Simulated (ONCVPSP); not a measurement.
Transferability test, ONCV potential for Md (Z = 101)

ONCVPSP 4.0.1 input, shortened (lines: element, Z, core and valence counts, functional; n l f; lmax; l rc ep ncon nbas qcut; lloc lpopt rc5 dvloc0; l nproj debl; icmod fcfact rcfact), PBEsol, scalar-relativistic:

```
  Md 101.00   12    5  -116133      upf
    1    0    2.00
    2    0    2.00
    2    1    6.00
    3    0    2.00
    3    1    6.00
    3    2   10.00
    4    0    2.00
    4    1    6.00
    4    2   10.00
    4    3   14.00
    5    0    2.00
    5    1    6.00
    5    2   10.00
    5    3   13.00
    6    0    2.00
    6    1    6.00
    7    0    2.00
    3
    0    2.10    0.00    4    7    5.70
    1    2.50    0.00    3    8    6.10
    2    0.80    0.00    5    9   11.40
    3    1.05    0.00    4    8   11.60
    4    4    0.70    0.00
    0    2    1.90
    1    2    1.90
    2    2    2.20
    3    1    0.60
    1    0.25    0.00
```

In the d channel the program set the typed energies aside and used -5.198, 0.250 Ha.

Energies are relative to the spin-unpolarised reference configuration 5d10 5f13 6s2 6p6 7s2; without spin polarisation the order of configurations can differ from experiment.

Question: Give the all-electron excitation energy and the error of the potential for: 5d10 5f13 6s2 6p6 7s1; 5d10 5f13 6s2 6p6 7s0; 5d10 5f12 6s2 6p6 7s0; 5d10 5f13 6s2 6p6 7s1 7p1.

Answer:

| valence configuration | charge | ΔE all-electron (eV) | error AE − PS (meV) |
| --- | --- | --- | --- |
| 5d10 5f13 6s2 6p6 7s1 | +1 | 6.828 | -5.2 |
| 5d10 5f13 6s2 6p6 7s0 | +2 | 19.516 | -14 |
| 5d10 5f12 6s2 6p6 7s0 | +3 | 47.497 | +70 |
| 5d10 5f13 6s2 6p6 7s1 7p1 | 0 | 3.501 | -2.8 |

Note: ghosts flagged at negative energy: s at -517.3 eV, p at -274.0 eV; no localised positive-energy state flagged. A true bound ghost makes a file unfit for plane-wave use.

Cost: the ONCVPSP run behind this took 6.6 s (wall time) on one thread (processor not recorded).
